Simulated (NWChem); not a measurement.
System: Al₂H₂Cl₄; SMILES of its parts [Cl][AlH][Cl].[Cl][AlH][Cl]

Input file for NWChem:

```
start job
memory heap 200 mb stack 900 mb global 1100 mb
geometry units angstroms noautoz
  Al     0.000000     1.280861     0.000000
  Al     0.000000    -1.280861     0.000000
  H      0.000000     0.000000     1.165992
  Cl     1.844861     2.253116     0.000000
  Cl    -1.844861     2.253116     0.000000
  H      0.000000     0.000000    -1.165992
  Cl     1.844861    -2.253116     0.000000
  Cl    -1.844861    -2.253116     0.000000
end
basis spherical
  Al library 6-31g*
  H library 6-31g*
  Cl library 6-31g*
end
dft
  xc xpbe96 cpbe96
  iterations 150
  mulliken
end
task dft energy
```

Geometry: optimised at PBE0/def2-SVP.

Task: Predict the main results of this run. (PBE/6-31G* (spherical d).) Quantities: energy (Ha); highest occupied level (eV); orbital gap (eV).

Result: 
```
Item                            Value
---------------------------  --------
energy (Ha)                  -2326.00
highest occupied level (eV)     -8.12
orbital gap (eV)                 5.41
```
